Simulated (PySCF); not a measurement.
AlBrH2O2, SMILES [OH][Al]([OH])[Br]. Atoms are numbered in the order given.

```xyz
6

Al     0.0000     0.0000    -0.9671
Br     0.0000     0.0000     1.2886
O      0.0000     1.4411    -1.8483
H      0.0000     2.3269    -1.4779
O      0.0000    -1.4411    -1.8483
H      0.0000    -2.3269    -1.4779
```
Charge 0, spin multiplicity 1.

Coordinates come from a r2SCAN-D4/def2-SVP optimisation. Other conformers were not sampled.

Level of theory: PySCF with PBE/def2-TZVPD.

ESP charges are fitted to the potential on shells at 1.4 to 2.0 van der Waals radii. Atomic charges (e):

```json
[
 {"atom": "Al1", "ESP fit": "0.78", "meta-Löwdin": "1.11", "IAO": "1.16"},
 {"atom": "Br2", "ESP fit": "-0.27", "meta-Löwdin": "-0.31", "IAO": "-0.30"},
 {"atom": "O3", "ESP fit": "-0.59", "meta-Löwdin": "-0.76", "IAO": "-0.81"},
 {"atom": "H4", "ESP fit": "0.33", "meta-Löwdin": "0.36", "IAO": "0.38"},
 {"atom": "O5", "ESP fit": "-0.59", "meta-Löwdin": "-0.76", "IAO": "-0.81"},
 {"atom": "H6", "ESP fit": "0.33", "meta-Löwdin": "0.36", "IAO": "0.38"}
]
```
